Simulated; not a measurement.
All-electron atom: Po+ in [Hg] 6p3 (the NIST ground configuration).

All-electron calculation, scalar-relativistic Kohn-Sham, PBE, spin-polarised, spherical densities, point nucleus; open shells are filled with parallel spins first (spin-orbit coupling, left out, can overturn this in heavy ions). Program: a radial shooting solver on a logarithmic mesh with Libxc functionals.

Energy parts (eV):
part                       energy
total                  -603886.92
kinetic                 687800.21
electron-nucleus      -1511020.14
Hartree                 230288.59
exchange-correlation    -10955.59

Orbitals (lengths in bohr, moments of r in powers of bohr; r(90%) holds 90 % of the orbital's charge):
orbital  occ.  eigenvalue (eV)  r(90%)      <r>   <1/r>
1s up       1        -93299.04  0.0285  0.01553   105.4
1s down     1        -93298.99  0.0285  0.01553   105.4
2s up       1        -16845.39   0.102  0.06536   24.76
2s down     1        -16845.38   0.102  0.06536   24.76
2p up       3        -14365.61  0.0974  0.05968   21.54
2p down     3        -14365.57  0.0974  0.05968   21.54
3s up       1        -4094.765   0.247   0.1687   9.170
3s down     1        -4094.736   0.247   0.1687   9.170
3p up       3        -3389.049   0.256   0.1711   8.241
3p down     3        -3389.016   0.256   0.1711   8.241
3d up       5        -2692.555   0.240   0.1551   7.718
3d down     5        -2692.525   0.240   0.1551   7.718
4s up       1        -958.8147   0.530   0.3700   3.960
4s down     1        -958.7654   0.530   0.3700   3.960
4p up       3        -727.7212   0.572   0.3954   3.546
4p down     3        -727.6685   0.572   0.3954   3.546
4d up       5        -467.3598   0.616   0.4143   3.193
4d down     5        -467.3002   0.615   0.4143   3.193
4f up       7        -181.5641   0.677   0.4290   2.814
4f down     7        -181.4962   0.677   0.4290   2.814
5s up       1        -180.3694    1.15   0.8092   1.693
5s down     1        -180.2246    1.15   0.8092   1.693
5p up       3        -114.6457    1.32   0.9211   1.453
5p down     3        -114.5008    1.32   0.9203   1.454
5d up       5         -41.7674    1.76    1.177   1.115
5d down     5         -41.3805    1.74    1.167   1.123
6s up       1         -25.6707    2.92    2.025  0.6331
6s down     1         -23.8261    2.90    2.003  0.6440
6p up       3         -13.7719    3.81    2.604  0.4836
6p down     0         -11.6497    3.89    2.631  0.4818

The highest occupied level is 6p up at -13.772 eV. For comparison, the ionisation energy in NIST's Atomic Spectra Database is 19 eV (semi-empirical). In exact Kohn-Sham theory the highest level is minus the ionisation energy, but local and semilocal functionals leave it too shallow, through self-interaction and a potential that decays too fast; potentials with the right tail come closer.

The run behind this took 0.43 s of wall time on one thread of Arm Neoverse N1. The host was shared, so the time is rough.
